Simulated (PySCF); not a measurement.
Correlation energy of Po⁻ (polonium, charge -1)

[Xe] 4f14 5d10 6s2 6p5, 2P determinant. Calculation: PySCF 2.14, in aug-cc-pVDZ-PP with ECP60MDF (5s4p3d, 32 functions); a scalar-relativistic core potential. Frozen: 5s2 5p6 5d10; 7 electrons correlated.

```
  level  correlation energy (mhartree)
   CCSD                         -89.23
    (T)                          -2.26
CCSD(T)                         -91.49
  CCSDT                         -91.90
```

Diagnostics: T1 = 0.013, D1 = 0.0223, largest double amplitude 0.034.

Q: Is a single reference adequate?

A: Yes, within this model without spin-orbit coupling: T1 lies below 0.03 and no double amplitude reaches 0.07.
